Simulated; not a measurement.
Reaction (cleavage of the Al–Si bond): `[AlH2][SiH2][SiH2]Cl` + `NC(O)=S` → `NC(=S)[O][AlH2]` + `[SiH3][SiH2]Cl`

Gas-phase electronic energies from the program, PBE0-D4/def2-TZVP geometries. CCSD(T)/CBS is the MP2 limit (def2-TZVPP, def2-QZVPP) plus CCSD(T) − MP2 in def2-TZVPP, frozen cores. Functionals use def2-TZVPP. B3LYP here is the variant with VWN-RPA as its local correlation; programs differ in this. One conformer a species, not always the lowest. Close contacts that the SMILES don't draw, and that count in the energies: Cl···Al 2.53 Å in `[AlH2][SiH2][SiH2]Cl`.

`[AlH2][SiH2][SiH2]Cl`:

Z-matrix (Å, degrees):
```
Al
Cl 1 2.531
Si 1 2.475 2 85.1
H 1 1.586 2 100.5 3 -117.5
H 1 1.587 2 100.4 3 116.6
Si 2 2.160 1 89.8 3 -3.0
H 3 1.490 1 121.2 2 112.0
H 3 1.490 1 120.4 2 -105.9
H 6 1.484 2 102.8 1 127.3
H 6 1.484 2 102.9 1 -119.5
```

`NC(O)=S`:

Z-matrix (Å, degrees):
```
N
C 1 1.335
H 1 1.002 2 118.9
H 1 1.005 2 120.7 3 -179.9
O 2 1.337 1 111.1 3 179.9
S 2 1.647 1 125.7 3 -0.1
H 5 0.966 2 105.9 1 180.0
```

`NC(=S)[O][AlH2]`:

Cartesian coordinates in Å:
```
N -1.385 0.060 -0.416
C -0.410 0.990 -0.421
S -0.640 2.525 -0.960
O 0.757 0.567 0.047
Al 1.527 -0.813 0.689
H -1.227 -0.876 -0.084
H -2.291 0.321 -0.759
H 3.037 -0.661 1.081
H 0.632 -2.113 0.823
```

`[SiH3][SiH2]Cl`:

Cartesian coordinates in Å:
```
Si -1.123 -0.436 0.044
Si 1.095 0.286 -0.119
Cl 1.272 2.102 0.847
H -1.273 -1.746 -0.645
H -2.019 0.561 -0.598
H -1.494 -0.588 1.475
H 2.034 -0.664 0.528
H 1.508 0.483 -1.532
```

CCSD(T)/CBS gives -0.76 eV.

Task: Another level gave -0.88 eV. Which?
A. CCSD/def2-TZVPP
B. PBE/def2-TZVPP
C. B3LYP/def2-TZVPP
D. PBE0/def2-TZVPP

Result: C. B3LYP -0.88, PBE0 -0.55, CCSD/def2-TZVPP -0.81, PBE -0.51 eV.

Largest T1 diagnostic among the species: 0.017.

The D4 term adds +0.05 eV with B3LYP and +0.03 eV with PBE0; it sums over pairs of atoms, weighted by their polarisabilities, and B3LYP, whose exchange is more repulsive, gets the larger term. In def2-TZVPP, CCSD(T) changes the Hartree–Fock value by +0.38 eV (the triples alone add +0.06 eV) and MP2 changes it by +0.33 eV. From PBE to PBE0 (25 % exact exchange), in def2-TZVPP and without D4, ΔE moves by −0.04 eV.

CCSD(T)/CBS has its own doubt, a few kJ/mol and more with outer-core shells, so smaller differences from it don't rank the levels.

Wall times of runs on species here (7 to 10 atoms): PBE0-D4/def2-TZVPP single point (4 runs), 2 to 5.5 s each on 2 to 4 threads; MP2/def2-QZVPP single point (4 runs), 12 to 30 s each on 2 to 4 threads; PBE0-D4/def2-TZVP relaxation (4 runs), 17 to 33 s each on 2 to 4 threads; CCSD(T)/def2-TZVPP single point (4 runs), 23 s to 6.7 min each on 2 to 4 threads; PBE0-D4/def2-TZVP vibrational analysis (3 runs), 69 s to 3.6 min each on 2 threads. They ran on Arm Neoverse V1 or Arm Neoverse V2 (where recorded). Some hosts were shared, so the times are rough. The program was a development build.
